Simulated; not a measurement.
Calculated with an electronic-structure code (gas phase, PBE0-D4/def2-TZVP geometries, no zero-point term in ΔE). CBS: MP2 limit from def2 TZ/QZ plus the TZ coupled-cluster correction, frozen cores. This one scheme is used for every species. DFT in def2-TZVPP. One conformer a species, not always the lowest.

Consider the formal exchange of groups at the Si–C bond: `CC[Si](N)(N)Cl` + SiH₄ → `N[Si](N)([SiH3])Cl` + `CC`.

`CC[Si](N)(N)Cl`:

Cartesian coordinates in Å:
```
C 0.447 -1.587 1.255
C 0.929 -0.300 0.595
Si -0.408 0.665 -0.277
N 0.322 2.028 -0.990
N -1.303 -0.121 -1.493
Cl -1.849 1.086 1.169
H 1.270 -2.129 1.726
H -0.013 -2.257 0.524
H -0.300 -1.381 2.025
H 1.702 -0.518 -0.151
H 1.399 0.355 1.338
H -0.237 2.663 -1.539
H 1.072 2.510 -0.522
H -0.889 -0.377 -2.373
H -2.140 -0.636 -1.286
```

SiH₄:

```xyz
5

Si    0.000    0.000    0.000
H     0.098   -0.109    1.477
H     1.283    0.511   -0.545
H    -1.096    0.936   -0.355
H    -0.285   -1.338   -0.577
```

`N[Si](N)([SiH3])Cl`:

```xyz
12

N    -1.414    1.116   -0.087
Si   -0.264   -0.002    0.481
N     0.780    0.858    1.522
Si    0.651   -1.099   -1.375
Cl   -0.998   -1.528    1.694
H    -1.874    1.736    0.563
H    -2.002    0.896   -0.875
H     1.286    0.378    2.247
H     1.265    1.676    1.192
H     1.442   -0.152   -2.211
H    -0.421   -1.685   -2.229
H     1.550   -2.193   -0.921
```

`CC`:

Z-matrix (Å, degrees):
```
C
C 1 1.519
H 1 1.093 2 111.4
H 1 1.093 2 111.4 3 120.0
H 1 1.093 2 111.4 3 -120.0
H 2 1.093 1 111.4 3 180.0
H 2 1.093 1 111.4 3 -60.0
H 2 1.093 1 111.4 3 60.0
```

CCSD(T)/CBS gives +7.9 kJ/mol.

**Question.** Another level gave -6.9 kJ/mol. Which?
A. r2SCAN/def2-TZVPP
B. MP2/def2-TZVPP
C. CCSD/def2-TZVPP
D. PBE-D4/def2-TZVPP

**Answer.** D. PBE-D4 -6.9, r2SCAN 1.2, MP2/def2-TZVPP 15.2, CCSD/def2-TZVPP 10.4 kJ/mol.

Largest T1 diagnostic among the species: 0.011.

The D4 term adds +4.2 kJ/mol with B3LYP and +2.5 kJ/mol with PBE0; it sums over pairs of atoms, weighted by their polarisabilities, and B3LYP, whose exchange is more repulsive, gets the larger term. From PBE to PBE0 (25 % exact exchange), in def2-TZVPP and without D4, ΔE moves by +5.5 kJ/mol.

B3LYP here is the variant with VWN-RPA as its local correlation; programs differ in this.

CCSD(T)/CBS has its own doubt, a few kJ/mol and more with outer-core shells, so smaller differences from it don't rank the levels.

Wall times of runs on species here (5 to 15 atoms): PBE-D4/def2-TZVPP single point (4 runs), 0.6 to 5.5 s each on 2 to 4 threads, plus one NVIDIA H100 GPU for one of the runs; PBE0-D4/def2-TZVPP single point (4 runs), 0.45 to 4.7 s each on 2 to 4 threads, plus one NVIDIA H100 GPU for one of the runs; CCSD(T)/def2-TZVPP single point (4 runs), 1 s to 4.6 min each on 2 to 4 threads, plus one NVIDIA H100 GPU for one of the runs; PBE0-D4/def2-TZVP relaxation (4 runs), 2 to 57 s each on 2 to 4 threads, plus one NVIDIA H100 GPU for one of the runs; PBE0-D4/def2-TZVP vibrational analysis (3 runs), 9 s to 3.4 min each on 2 to 4 threads. They ran on AMD EPYC 7R13 or Arm Neoverse V1 (where recorded). Some hosts and some GPUs were shared with other jobs. The program was a development build.
